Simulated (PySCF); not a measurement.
All values below come from PBE0-D3(BJ)/def2-TZVP in PySCF. All species are isolated molecules in the gas phase. Excitations are Tamm–Dancoff values on a coarser integration grid. The basis has no diffuse functions, so Rydberg states are missing or too high.

Reference species (SMILES): `[SiH2]=C1[SiH2][SiH2]1` (neutral, multiplicity 1).

```yaml
S1 excitation (TDA): 3.33 eV
T1 excitation (TDA): 2.48 eV
```

Changed species: `[SiH2]=C=[SiH][SiH3]`.

What does the change do to the S1 excitation (TDA) and T1 excitation (TDA)?

the S1 excitation (TDA) falls by 0.11 eV, to 3.22 eV; the T1 excitation (TDA) falls by 0.14 eV, to 2.34 eV.
